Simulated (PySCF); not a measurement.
Start geometry of `[H][W-]1234(<-[N]#[O+])(<-[N]#[O+])<-[cH]5[cH]->1[cH]->2[cH-]->3[cH]->45` (WCp(NO)2H) from GFN2-xTB (Å):
```
atom  x, y, z in Å
W1    -0.0008   -0.1838   -0.8879
C2    -1.2995    0.0563    1.0778
C3    -0.3014    1.0342    1.0985
C4     1.0958    0.3680    1.1171
C5     0.7259   -1.0588    1.0590
C6    -0.6847   -1.1964    1.0845
H7    -2.3070    0.2621    1.2546
H8    -0.3338    2.1207    1.2617
H9     1.9624    0.8299    1.3404
H10    1.4570   -1.8289    1.2948
H11   -1.2183   -2.1632    1.2343
N12    1.3900   -0.1205   -1.9563
O13    2.2780   -0.0086   -2.6346
N14   -0.8276    1.1395   -1.9609
O15   -1.1996    2.0016   -2.6153
H16   -0.7709   -1.2860   -1.7012
```

Q: What comes out of this run: PBE0-D3(BJ)/def2-SVP geometry optimisation, gas phase, def2 core potentials past Kr in PySCF 2.14.0?

A: 
```
atom  x, y, z in Å
W1     0.0139    0.0209   -0.8889
C2    -1.2937    0.0441    1.1268
C3    -0.2576    1.0154    1.2414
C4     0.9888    0.3295    1.2458
C5     0.7231   -1.0658    1.1333
C6    -0.6841   -1.2357    1.0512
H7    -2.3637    0.2457    1.1021
H8    -0.3979    2.0918    1.3326
H9     1.9719    0.7883    1.3412
H10    1.4657   -1.8622    1.1135
H11   -1.2068   -2.1851    0.9523
N12    1.4827   -0.0429   -1.9735
O13    2.4802   -0.0626   -2.5772
N14   -0.8347    1.2118   -1.9838
O15   -1.3918    2.0354   -2.5930
H16   -0.7303   -1.3626   -1.5575
```

The energy falls by 1.693 eV over 13 energy and gradient evaluations, the largest force component goes from 0.1619 to 2.5e-04 Eh/bohr, and the atoms move by 0.143 Å rms after alignment. The bond that changes most is W1–C5 (ends: tungsten bonded to 5 C, 2 N and H; carbon bonded to 2 C, W and H), which lengthens by 0.148 Å. Bonds longer at the end by more than 0.005 Å: 13 of 20; shorter: 5. Among the angles that change most is C4–W1–H16, from 146.6° to 129.7°. Among the dihedrals that turn most is N12–W1–C2–H7, from 148° to 172°. Rotational constants go from 1599, 1014, 775.9 to 1522, 1009, 731.5 MHz. The orientation of the end geometry is arbitrary; only internal coordinates are fixed.

The run used 188 basis functions and 123 SCF cycles in all. On an Intel Xeon Platinum 8259CL at 2.50 GHz with one thread, shared host, this took 10 min wall and 0.87 GiB of memory at its peak.

PBE0-D3(BJ)/def2-SVP frequencies: not computed here.
